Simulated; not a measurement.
Task: The mean radii <r> (bohr) of the occupied orbitals of an atom or ion are listed with their occupations. All-electron calculation, Dirac Kohn-Sham, BLYP, spin-unpolarised, spherical densities, finite nucleus; Fermi nuclear charge, rms radius of each element as measured or else 0.836 A^(1/3) + 0.57 fm. Program: a radial shooting solver on a logarithmic mesh with Libxc functionals.

| orbital | occ. | <r> |
|---|---|---|
| 1s1/2 | 2 | 0.01433 |
| 2s1/2 | 2 | 0.05922 |
| 2p1/2 | 2 | 0.04812 |
| 2p3/2 | 4 | 0.05782 |
| 3s1/2 | 2 | 0.1497 |
| 3p1/2 | 2 | 0.1403 |
| 3p3/2 | 4 | 0.1560 |
| 3d3/2 | 4 | 0.1339 |
| 3d5/2 | 3 | 0.1386 |

Name the element and its charge. Open shells, if any, fill j = l - 1/2 first.

Result: Z = 89, actinium, charge +64: Ac64+ in [Ar] 3d7. The 1s radius gives Z: for a bare nucleus <r> = (2 gamma + 1)/(2Z) with gamma = sqrt(1 - (Z/c)^2), 0.01416 bohr for Z = 89, and screening makes it slightly larger (0.01433 here). The occupations add up to 25, and the charge is Z minus that.

The calculation behind this took 0.08 s of wall time on one thread (processor not recorded).
